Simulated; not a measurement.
All-electron atom: the radium ion Ra0.75+ in [Rn] 7s(up 1, down 0.25) (fractional occupations, a model configuration). Calculated with a radial shooting solver on a logarithmic mesh with Libxc functionals: scalar-relativistic Kohn-Sham, PBE, spin-polarised, spherical densities, finite nucleus; Fermi nuclear charge, rms radius 5.7211 fm.

Radial electron density D(r) = 4 pi r^2 rho(r):

| r (bohr) | D(r) (e/bohr) | spin D(r) |
|---|---|---|
| 0.0005697 | 7.941 | 0.000120 |
| 0.0006686 | 9.994 | 0.000150 |
| 0.0007846 | 12.53 | 0.000188 |
| 0.0009207 | 15.65 | 0.000233 |
| 0.00108 | 19.46 | 0.000288 |
| 0.001268 | 24.07 | 0.000354 |
| 0.001488 | 29.60 | 0.000431 |
| 0.001746 | 36.13 | 0.000519 |
| 0.002049 | 43.75 | 0.000620 |
| 0.002405 | 52.47 | 0.000730 |
| 0.002822 | 62.24 | 0.000845 |
| 0.003338 | 73.42 | 0.000965 |
| 0.003917 | 84.61 | 0.00107 |
| 0.004597 | 95.81 | 0.00115 |
| 0.005395 | 106.3 | 0.00118 |
| 0.006331 | 115.3 | 0.00115 |
| 0.007429 | 121.8 | 0.00104 |
| 0.008718 | 125.1 | 0.000844 |
| 0.01023 | 124.9 | 0.000562 |
| 0.01201 | 121.5 | 0.000229 |
| 0.01409 | 116.4 | -0.0000860 |
| 0.01653 | 111.8 | -0.000283 |
| 0.0194 | 110.8 | -0.000245 |
| 0.02277 | 115.9 | 0.000112 |
| 0.02672 | 128.0 | 0.000775 |
| 0.03136 | 144.9 | 0.00157 |
| 0.0368 | 161.2 | 0.00215 |
| 0.04318 | 170.2 | 0.00213 |
| 0.05067 | 167.2 | 0.00138 |
| 0.05946 | 154.1 | 0.000282 |
| 0.06978 | 139.4 | -0.000249 |
| 0.08189 | 134.6 | 0.000620 |
| 0.09687 | 144.6 | 0.00275 |
| 0.1137 | 159.0 | 0.00412 |
| 0.1334 | 160.9 | 0.00313 |
| 0.1566 | 142.0 | 0.000610 |
| 0.1837 | 113.3 | 0.000149 |
| 0.2156 | 96.76 | 0.00378 |
| 0.253 | 101.4 | 0.00772 |
| 0.2969 | 112.9 | 0.00602 |
| 0.3484 | 109.5 | 0.000360 |
| 0.4089 | 86.69 | 0.000747 |
| 0.4798 | 59.12 | 0.0109 |
| 0.5631 | 41.66 | 0.0186 |
| 0.6608 | 35.32 | 0.0110 |
| 0.7754 | 31.86 | -0.00244 |
| 0.9099 | 25.76 | 0.00247 |
| 1.068 | 18.22 | 0.0296 |
| 1.253 | 12.38 | 0.0502 |
| 1.471 | 9.068 | 0.0365 |
| 1.726 | 7.088 | 0.000289 |
| 2.025 | 5.271 | -0.0115 |
| 2.376 | 3.451 | 0.0360 |
| 2.811 | 1.934 | 0.131 |
| 3.299 | 1.070 | 0.211 |
| 3.871 | 0.6388 | 0.241 |
| 4.543 | 0.4097 | 0.210 |
| 5.331 | 0.2446 | 0.140 |
| 6.257 | 0.1210 | 0.0716 |
| 7.342 | 0.04672 | 0.0278 |
| 8.616 | 0.01329 | 0.00788 |
| 10.11 | 0.002620 | 0.00152 |
| 11.87 | 0.0003411 | 0.000191 |

D(r) has 4 maxima, at r = 0.00937, 0.0449, 0.125, 0.314 bohr, and minima at 0.0185, 0.0799, 0.224 bohr, inside which lie 1.85, 10.92, 30.13 electrons.

Run time: the run behind this took 0.25 s (wall time) on one thread (processor not recorded).
